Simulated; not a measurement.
Reactions of C₂H₆BClO, SMILES `OBCCCl`.

Gas-phase electronic energies from the program, PBE0-D4/def2-TZVP geometries. CBS: MP2 limit from def2 TZ/QZ plus the TZ coupled-cluster correction, frozen cores. This one scheme is used for every species. DFT in def2-TZVPP. B3LYP here is the variant with VWN-RPA as its local correlation; programs differ in this. def2 core potentials past Kr. For Ga, I outer-core shells are correlated without core-valence functions, which leaves a few kJ/mol of doubt a bond. Scalar relativity is left out up to krypton. One conformer a species, not always the lowest. Close contacts that the SMILES don't draw, and that count in the energies: Ga···O 2.21 Å in `OB[NH][GaH2]`.

| reaction | ωB97M-V (kJ/mol) | B2PLYP (kJ/mol) | B3LYP-D4 (kJ/mol) | CCSD(T)/CBS(def2) (kJ/mol) |
| --- | --- | --- | --- | --- |
| `OBCCCl` + `N=C[SiH3]` → `N=C([SiH3])CCl` + `CBO` | -24 | -25 | -27 | -24 |
| `OBCCCl` + HI → `ClCCI` + `BO` | 54 | 46 | 47 | 43 |
| `OBCCCl` → `CCOBCl` | -70 | -75 | -74 | -69 |
| `OBCCCl` + HCl → `OBCCl` + `CCl` | 19 | 17 | 16 | 21 |
| `OBCCCl` + CH₃OH → `COBO` + `CCCl` | -138 | -144 | -142 | -137 |
| `OBCCCl` + `OCS` → `OBSCO` + `CCCl` | -79 | -84 | -84 | -81 |
| `OBCCCl` + `BF` → `BBCCCl` + `OF` | 714 | 723 | 703 | 723 |
| `OBCCCl` + `[NH2][GaH2]` → `OB[NH][GaH2]` + `CCCl` | -98 | -97 | -95 | -96 |
| `OBCCCl` + BH₃ → `BCCBO` + HCl | -54 | -51 | -51 | -53 |
| `OBCCCl` + H₂ → `CCBO` + HCl | -69 | -73 | -68 | -69 |

Largest T1 diagnostic: 0.014, for `[NH2][GaH2]`.

Wall-clock times of runs on species here (2 to 13 atoms): PBE0-D4/def2-TZVPP single point (25 runs), 0.05 to 5.5 s each; PBE0-D4/def2-TZVP vibrational analysis (19 runs), 0.15 s to 4 min each. They ran on 2 to 4 threads of various AMD EPYC, Arm Neoverse and Intel Xeon processors (where recorded). Some hosts were shared, so the times are rough. The program was a development build.
